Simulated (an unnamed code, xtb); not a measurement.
One start relaxed at several levels (xtb for GFN2-xTB, else the unnamed code in def2-TZVP; the unnamed code runs unrestricted): C4H9Si (intended: SMILES C=C[Si](C)C), positions of C2 and Si3 exchanged.

```xyz
14

C      0.4312     1.5381    -1.8419
C     -0.4236    -0.4649    -0.0114
Si    -0.5028     1.1113    -0.9805
C     -1.3418    -0.4168     1.6561
C      1.2820    -1.2987     0.1078
H      1.3744     1.0335    -1.9546
H      0.2961     2.4240    -2.4440
H     -1.4306     1.6700    -0.9296
H     -1.7511    -1.3862     1.9235
H     -0.6716    -0.1042     2.4572
H     -2.1671     0.2904     1.6205
H      1.9993    -0.6363     0.5884
H      1.6661    -1.5421    -0.8772
H      1.2397    -2.2183     0.6856
```
Charge 0, spin multiplicity 2.

Bonds are judged by distance (1.2 times the sum of covalent radii, 1.32 for bridging hydrogen, 1.5 where pieces are held stiffly; atoms across a flat four-ring of two O, N, S or halogen bridges, and doubly bridged s-block atoms, are not joined).

The multiplicity alone is fixed; the levels may sit in different spatial states.

```
level     first stationary point  lowering from it (kcal/mol)                                                                               final structure  point group   C–C bonds (Å)  C–Si bonds (Å)   C–H bonds (Å)  lowest mode (cm⁻¹)  rough cost (core-s, shared machine)
--------  ----------------------  ---------------------------  --------------------------------------------------------------------------------------------  -----------  --------------  --------------  --------------  ------------------  -----------------------------------
GFN2-xTB                 minimum                          0.0  lost C–C, C–H, Si–C, Si–C; formed C–Si, C–C, C–C, Si–H (bonds: 2 C–C, 8 C–H, 2 C–Si, 1 H–Si)           Cs  1.491 to 1.494  1.772 to 1.807  1.076 to 1.094                  83                                    -
PBE                      minimum                          0.0  lost C–C, C–H, Si–C, Si–C; formed C–Si, C–C, C–C, Si–H (bonds: 2 C–C, 8 C–H, 2 C–Si, 1 H–Si)           Cs           1.498  1.747 to 1.789  1.091 to 1.106                 114                                  800
PBE0                     minimum                          0.0  lost C–C, C–H, Si–C, Si–C; formed C–Si, C–C, C–C, Si–H (bonds: 2 C–C, 8 C–H, 2 C–Si, 1 H–Si)           Cs               ?               ?               ?                   ?                                 2000
```

Question: Estimate the withheld PBE0 entries.

Answer: 
- PBE0, C–C bonds (Å): 1.491
- PBE0, C–Si bonds (Å): 1.735 to 1.780
- PBE0, C–H bonds (Å): 1.084 to 1.098
- PBE0, lowest mode (cm⁻¹): 117

GFN2-xTB: Another start of this set ends 8.59 kcal/mol lower at this level (the intended structure, SMILES C=C[Si](C)C; C1).
GFN2-xTB: This xTB method has no spin polarisation; the multiplicity only sets the occupations.
PBE: Another start of this set ends 24.0 kcal/mol lower at this level (the intended structure, SMILES C=C[Si](C)C; C1).
PBE: At the end point <S²> = 0.77.
PBE0: Another start of this set ends 25.2 kcal/mol lower at this level (the intended structure, SMILES C=C[Si](C)C; C1).
PBE0: At the end point <S²> = 0.81.
